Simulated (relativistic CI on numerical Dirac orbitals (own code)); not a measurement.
One change at a time: Fl

Base calculation: Dirac-Coulomb-Breit CI, separate exchange-only KLI orbitals for each configuration, model QED (radiative potential, 1s self-energy scaled to tabulated hydrogen-like ionisation energies up to Z = 110 and extrapolated), valence Slater integrals scaled by 0.85, P86 correlation energy added to each configuration.

Configurations in the expansion (outside the closed core [Rn] 5f14 6d10): 7s²7p², 7s²7p7d, 7s²7p8s, 7s²7p9s, 7s²7p8p, 7s²7p9p, 7s²7p8d, 7s²7p6f, 7s²7p9d, 7s²7p7f, 7s²7d², 7s²7p5g, 7s²7p8f, 7s²7p9f, 7s7p³. Levels of other configurations are missing.

Variants: (1) no correlation estimate; (2) valence Slater integrals scaled by 0.75; (3) configuration mixing switched off; (4) one mean potential for all configurations. Shifts of the energy above 7s²7p² ³P0, in cm⁻¹, for the lowest level and the first level of each name with at least 55 % of one term (blank where a level changes its place among those of its configuration and J or its character, or is not in the variant):

| Level | Base | Δ(1) | Δ(2) | Δ(3) | Δ(4) |
| --- | --- | --- | --- | --- | --- |
| 7s²7p² ³P0 | 0.0 | 0.0 | 0.0 | 0.0 | 0.0 |
| 7s²7p² ³P1 | 27467.3 | +16.9 | +389.4 | -248.1 | -994.0 |
| 7s²7p² ¹D2 | 30482.1 | -7.1 | +37.1 | -106.2 | -940.9 |
| 7s²7p8s ³P°0 | 44319.1 | -3065.8 | +88.0 | -145.6 | -569.1 |
| 7s²7p8s ³P°1 | 44625.5 | -3071.5 | +58.6 | -7.3 | -536.8 |

Correlation outside the listed configurations is missing or only estimated: errors of thousands of cm⁻¹ between configurations and terms are usual at this charge. Rates and lifetimes follow the computed energies and can be off by large factors. The fine structure of a lone outer electron comes out too small, for d and f at times inverted, and misplaced configurations move strength between like terms.

Ionisation energy from the two ground configurations alone: base 8.831 eV; no correlation estimate 7.989 eV; valence Slater integrals scaled by 0.75 8.843 eV.

Cost: 5 timed runs behind this took 0.75 to 3.2 s of wall time each (median 3.1 s), on one thread (processor not recorded).
